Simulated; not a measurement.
Values are calculated unless marked as measured or tabulated.
Initial-state core-level shifts of neutral polonium when its valence configuration changes from [Hg] 6p4. Code: a radial shooting solver on a logarithmic mesh with Libxc functionals. Model: scalar-relativistic Kohn-Sham, PBE, spin-unpolarised, spherical densities, finite nucleus; Fermi nuclear charge, rms radius 5.5628 fm. Shifts are changes of the shell-averaged eigenvalues in eV (positive: less bound); the change of the density at the nucleus, which sets a Mossbauer isomer shift, is in e/bohr^3, on a base of 3.488e+06.

[
 {"valence": "[Xe] 4f14 5d10 6s1.5 6p4.5", "1s": "-0.884", "4s": "-0.877", "5s": "-0.865", "5p": "-0.856", "density at nucleus": "-185.3"},
 {"valence": "[Xe] 4f13 5d10 6s2 6p5", "1s": "-22.010", "4s": "-22.265", "5s": "-10.695", "5p": "-9.022", "density at nucleus": "+359.1"},
 {"valence": "[Xe] 4f14 5d10 6s1 6p5", "1s": "-1.749", "4s": "-1.735", "5s": "-1.711", "5p": "-1.692", "density at nucleus": "-376.3"},
 {"valence": "[Xe] 4f14 5d9 6s2 6p5", "1s": "-6.448", "4s": "-6.402", "5s": "-5.810", "5p": "-5.426", "density at nucleus": "+102.8"},
 {"valence": "[Xe] 4f14 5d9 6s1.5 6p5.5", "1s": "-7.296", "4s": "-7.243", "5s": "-6.634", "5p": "-6.238", "density at nucleus": "-100.1"},
 {"valence": "[Xe] 4f13.5 5d10 6s2 6p4.5", "1s": "-10.907", "4s": "-11.065", "5s": "-5.333", "5p": "-4.497", "density at nucleus": "+177.8"},
 {"valence": "[Xe] 4f13.5 5d9 6s2 6p5.5", "1s": "-17.471", "4s": "-17.562", "5s": "-11.179", "5p": "-9.947", "density at nucleus": "+283.0"},
 {"valence": "[Xe] 4f12.5 5d10 6s2 6p5.5", "1s": "-33.304", "4s": "-33.597", "5s": "-16.086", "5p": "-13.572", "density at nucleus": "+543.9"},
 {"valence": "[Xe] 4f14 5d10 6p6", "1s": "-3.430", "4s": "-3.405", "5s": "-3.356", "5p": "-3.316", "density at nucleus": "-774.3"}
]

Timing: 10 timed runs behind this needed 0.19 to 0.21 s of wall time each (median 0.2 s), on one thread (processor not recorded).
